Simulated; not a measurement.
Results of the Gaussian-basis code of the program.

`[SiH3]O[CH2][SnH3]` at its PBE0-D4/def2-TZVP geometry, where that method's forces vanish. Total charge 0; spin multiplicity 1. Sn takes the def2 core potential.

```csv
atom,x (Å),y (Å),z (Å)
Si1,0.7365,1.8106,0.7561
O2,1.0297,0.5190,-0.2192
C3,0.0193,-0.0886,-1.0001
Sn4,-0.7039,-1.9113,-0.0654
H5,2.0415,2.1979,1.3370
H6,0.1525,2.9322,-0.0312
H7,-0.2265,1.4599,1.8369
H8,-0.8237,0.5890,-1.1839
H9,0.4443,-0.3449,-1.9734
H10,-1.9764,-2.5763,-0.9953
H11,0.5776,-3.0333,0.0337
H12,-1.2709,-1.5542,1.5047
```

(1) For each bond, give half the difference of the two atoms' forces along it (eV/Å; positive pushes the atoms apart) under PBE-D4, r2SCAN-D4, B3LYP-D4, ωB97M-V in def2-TZVPP. (Best estimate.)

## Answers

(1) The calculation gave: 
| bond | length (Å) | PBE-D4 | r2SCAN-D4 | B3LYP-D4 | ωB97M-V |
| --- | --- | --- | --- | --- | --- |
| Si1–O2 | 1.645 | 0.32 | -0.01 | 0.06 | 0.06 |
| Si1–H5 | 1.480 | 0.04 | -0.03 | -0.11 | -0.14 |
| Si1–H6 | 1.490 | 0.02 | -0.03 | -0.07 | -0.12 |
| Si1–H7 | 1.489 | 0.01 | -0.03 | -0.07 | -0.11 |
| O2–C3 | 1.414 | 0.18 | 0.28 | 0.27 | 0.34 |
| C3–Sn4 | 2.172 | 0.06 | 0.05 | 0.14 | -0.08 |
| C3–H8 | 1.097 | 0.06 | -0.07 | -0.13 | -0.10 |
| C3–H9 | 1.093 | 0.08 | -0.06 | -0.17 | -0.11 |
| Sn4–H10 | 1.711 | 0.06 | -0.03 | 0.00 | -0.05 |
| Sn4–H11 | 1.706 | 0.08 | -0.02 | 0.01 | -0.07 |
| Sn4–H12 | 1.707 | 0.07 | -0.03 | 0.00 | -0.06 |

B3LYP here is the variant with VWN-RPA as its local correlation; programs differ in this.

Wall-clock times of runs on this molecule (12 atoms): PBE-D4/def2-TZVPP single point, 2 s; PBE0-D4/def2-TZVPP single point, 2.4 s; B3LYP-D4/def2-TZVPP single point, 3.8 s; B97M-V/def2-TZVPP single point, 5.5 s; PBE0-D4/def2-TZVP relaxation, 53 s; PBE0-D4/def2-TZVP vibrational analysis, 2.1 min. They ran on 4 threads of Intel Xeon Platinum 8488C. The hosts were shared, and the program was a development build.
